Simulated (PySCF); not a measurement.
CsI (SMILES [I][Cs]), singlet, geometry from GFN2-xTB (such geometries of metal compounds can be far from the true shape) (core potentials on Cs, I).

The PySCF input:
```python
from pyscf import gto, scf, dft
import numpy

mol = gto.M(
    atom='''
Cs   -0.000000   -0.000000   -1.639513
I     0.000000    0.000000    1.701381
''',
    basis='def2-tzvpd',
    ecp={'Cs': 'def2-tzvpd', 'I': 'def2-tzvpd'},
    charge=0,
    spin=0,
    verbose=4,
)
print('smallest overlap eigenvalue', numpy.linalg.eigvalsh(mol.intor('int1e_ovlp'))[0])

mf = dft.RKS(mol)
mf.xc = 'lda,vwn'
mf = mf.density_fit(auxbasis='def2-universal-jkfit')
mf.kernel()
mf.analyze()
```

Question: What is the computed total energy (PySCF with DF-SVWN5/def2-TZVPD)?

Answer: -317.4730 Eh

Question: Predict the HOMO-LUMO gap from DF-SVWN5/def2-TZVPD.

Answer: 2.77 eV

Question: What is the computed HOMO energy (DF-SVWN5/def2-TZVPD)?

Answer: -4.56 eV

Question: What dipole moment does DF-SVWN5/def2-TZVPD give?

Answer: 11.03 D

Question: What number of basis functions does DF-SVWN5/def2-TZVPD give?

Answer: 91

Question: What is the computed nuclear repulsion energy (DF-SVWN5/def2-TZVPD)?

Answer: 35.6386 Eh
